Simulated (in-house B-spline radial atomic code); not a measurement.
Orbital energies and mean radii along the 6-electron series, configuration [He] 2s2 2p2. The effective charge is n√(-2ε), a non-relativistic measure. Computed with an all-electron radial atomic-structure program (B-spline basis): non-relativistic Hartree-Fock, average of the configuration, point nuclei.

For ions that NIST doesn't list, the configuration is carried over from the isoelectronic series.

This level leaves out relativity, spin-orbit splitting included, which matters for heavy ions.

| ion | Z | energy of 2s (Eh) | mean radius of 2s (bohr) | energy of 1s (Eh) | mean radius of 1s (bohr) | energy of 2p (Eh) | mean radius of 2p (bohr) | effective charge of 2s |
| --- | --- | --- | --- | --- | --- | --- | --- | --- |
| Es93+ | 99 | -1142.83 | 0.061925 | -4754.91 | 0.015227 | -1133.69 | 0.051929 | 95.617 |
| Fm94+ | 100 | -1166.86 | 0.061292 | -4852.92 | 0.015074 | -1157.63 | 0.051395 | 96.617 |
| Md95+ | 101 | -1191.14 | 0.060672 | -4951.93 | 0.014924 | -1181.81 | 0.050872 | 97.617 |
| No96+ | 102 | -1215.67 | 0.060065 | -5051.94 | 0.014777 | -1206.25 | 0.050359 | 98.617 |
| Lr97+ | 103 | -1240.45 | 0.059469 | -5152.95 | 0.014633 | -1230.94 | 0.049857 | 99.617 |
| Rf98+ | 104 | -1265.48 | 0.058886 | -5254.96 | 0.014492 | -1255.87 | 0.049365 | 100.62 |
| Db99+ | 105 | -1290.77 | 0.058313 | -5357.96 | 0.014353 | -1281.06 | 0.048882 | 101.62 |
| Sg100+ | 106 | ? | ? | ? | ? | ? | ? | ? |
| Bh101+ | 107 | -1342.08 | 0.057201 | -5566.98 | 0.014084 | -1332.18 | 0.047945 | 103.62 |
| Hs102+ | 108 | -1368.11 | 0.056661 | -5672.99 | 0.013953 | -1358.12 | 0.047489 | 104.62 |
| Mt103+ | 109 | -1394.39 | 0.056131 | -5780 | 0.013824 | -1384.31 | 0.047042 | 105.62 |
| Ds104+ | 110 | -1420.93 | 0.055611 | -5888.01 | 0.013698 | -1410.74 | 0.046604 | 106.62 |
| Rg105+ | 111 | -1447.71 | 0.0551 | -5997.02 | 0.013574 | -1437.43 | 0.046173 | 107.62 |
| Cn106+ | 112 | -1474.74 | 0.054599 | -6107.02 | 0.013452 | -1464.37 | 0.045751 | 108.62 |
| Fl108+ | 114 | -1529.55 | 0.053623 | -6330.04 | 0.013215 | -1518.99 | 0.044928 | 110.62 |
| Mc109+ | 115 | ? | ? | ? | ? | ? | ? | ? |
| Lv110+ | 116 | ? | ? | ? | ? | ? | ? | ? |
| Ts111+ | 117 | -1613.65 | 0.052223 | -6672.07 | 0.012875 | -1602.8 | 0.043749 | 113.62 |
| Og112+ | 118 | -1642.18 | 0.051772 | -6788.08 | 0.012765 | -1631.24 | 0.043369 | 114.62 |

(1) Fill in the row of Sg100+.

(2) Fill in the row of Mc109+.

(3) Fill in the row of Lv110+.

(4) How does the screening of 2s change?

Answers

(1) energy of 2s (Eh): -1316.3; mean radius of 2s (bohr): 0.057752; energy of 1s (Eh): -5461.97; mean radius of 1s (bohr): 0.014217; energy of 2p (Eh): -1306.5; mean radius of 2p (bohr): 0.048409; effective charge of 2s: 102.62.

(2) energy of 2s (Eh): -1557.33; mean radius of 2s (bohr): 0.053148; energy of 1s (Eh): -6443.05; mean radius of 1s (bohr): 0.0131; energy of 2p (Eh): -1546.68; mean radius of 2p (bohr): 0.044528; effective charge of 2s: 111.62.

(3) energy of 2s (Eh): -1585.37; mean radius of 2s (bohr): 0.052681; energy of 1s (Eh): -6557.06; mean radius of 1s (bohr): 0.012986; energy of 2p (Eh): -1574.62; mean radius of 2p (bohr): 0.044135; effective charge of 2s: 112.62.

(4) Z less the effective charge goes from 3.38 at Z = 99 to 3.38 at Z = 118.

Cost: 19 timed runs behind this needed 0.02 to 0.08 s of wall time each (median 0.03 s), on one thread (processor not recorded).
